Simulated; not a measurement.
Reaction (cleavage of the B–Sn bond): `[BH2][SnH2][NH2]` + `CCN` → `BNCC` + `[NH2][SnH3]`

Program: an electronic-structure code. Geometries: PBE0-D4/def2-TZVP. ΔE: electronic, gas phase. CBS: MP2 limit from def2 TZ/QZ plus the TZ coupled-cluster correction, frozen cores. Functionals use def2-TZVPP. HSE06 is defined as in plane-wave codes. def2 core potentials past Kr. For Sn outer-core shells are correlated without core-valence functions, which leaves a few kJ/mol of doubt a bond. Each species was taken in one conformer, which may not be the lowest.

**Question.** Is it downhill or uphill in electronic energy at CCSD(T)/CBS, and by how much? (An estimate is asked.)

**Answer.** Computed: Downhill: ΔE = -166.9 kJ/mol.

**Question.** What do these levels give: revPBE-D4, r2SCAN-D4, HSE06-D4, CAM-B3LYP-D4, ωB97M-V, r2SCANh, r2SCAN0, HF/def2-SVP, MP2/def2-SVP, HF/def2-TZVPP, SCS-MP2/def2-TZVPP, MP2/def2-QZVPP? (An estimate is asked.)

**Answer.** Computed: revPBE-D4 -171.8, r2SCAN-D4 -175.9, HSE06-D4 -172.3, CAM-B3LYP-D4 -181.8, ωB97M-V -176.0, r2SCANh -175.2, r2SCAN0 -174.4, HF/def2-SVP -175.9, MP2/def2-SVP -196.0, HF/def2-TZVPP -166.7, SCS-MP2/def2-TZVPP -171.6, MP2/def2-QZVPP -171.1 kJ/mol.

Largest T1 diagnostic among the species: 0.013.

At CCSD(T), def2-SVP lies −24.8 kJ/mol from the extrapolated value and def2-TZVPP −3.9 kJ/mol. In def2-TZVPP, CCSD(T) changes the Hartree–Fock value by −4.0 kJ/mol (the triples alone add −2.2 kJ/mol) and MP2 changes it by −6.6 kJ/mol.

Wall times of runs on species here (7 to 12 atoms): revPBE-D4/def2-TZVPP single point (4 runs), 0.9 to 2.7 s each; CCSD(T)/def2-SVP single point (4 runs), 1.2 to 5 s each; wB97M-V/def2-TZVPP single point (4 runs), 4.1 to 13 s each; PBE0-D4/def2-TZVP vibrational analysis (4 runs), 47 s to 2.9 min each. They ran on 2 threads of Arm Neoverse V1 (where recorded). Some hosts were shared, and the program was a development build.
